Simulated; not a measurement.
```yaml
crystal:
  periodic: [false, false, false]
  atoms:
    - {symbol: C, position_ang: [-0.314237, -1.908650, -1.525589]}
    - {symbol: B, position_ang: [0.140414, -0.803496, -0.536056]}
    - {symbol: F, position_ang: [1.799654, -0.828238, -0.029406]}
    - {symbol: O, position_ang: [0.269595, 0.772327, -0.639976]}
    - {symbol: C, position_ang: [0.157734, 1.830659, -0.231995]}
    - {symbol: C, position_ang: [-0.198624, 1.738900, 0.755773]}
    - {symbol: C, position_ang: [-0.270213, 0.576785, 1.642496]}
    - {symbol: O, position_ang: [-0.374339, -0.604309, 1.103429]}
    - {symbol: H, position_ang: [-1.335208, -1.740906, -1.350186]}
    - {symbol: H, position_ang: [0.199107, -1.901673, -2.173223]}
    - {symbol: H, position_ang: [-0.276145, -2.588839, -0.452235]}
    - {symbol: H, position_ang: [0.245082, 2.638011, -0.709969]}
    - {symbol: H, position_ang: [-0.252769, 2.739643, 1.533748]}
    - {symbol: H, position_ang: [-0.871771, 0.413415, 2.872955]}
basis:
  gaussian: {orbitals: def2-TZVP}
hamiltonian: {xc: {name: B2PLYP}, dispersion: d2}
output: {forces: true}
```

```sh
$ dft run in.yaml --threads 4 --pin off --events-out ev --progress --plain --max-ram 11315MiB
```

Question: How does the program answer? (Best estimate.)

Answer: the program gave: The program refused the input.
```
Error: YAML parse error: error: line 20 column 47: hamiltonian.dispersion: `d2` is not `none`, `rvv10`, `d3bj`, `d3bjatm`, `d4` or a map `{method: …, s8: …, a1: …, a2_bohr: …}` (numbers without units, a2 in bohr) or `{method: …, functional: …}`
18 | basis:
19 |   gaussian: {orbitals: def2-TZVP}
20 | hamiltonian: {xc: {name: B2PLYP}, dispersion: d2}
21 | output: {forces: true}
```
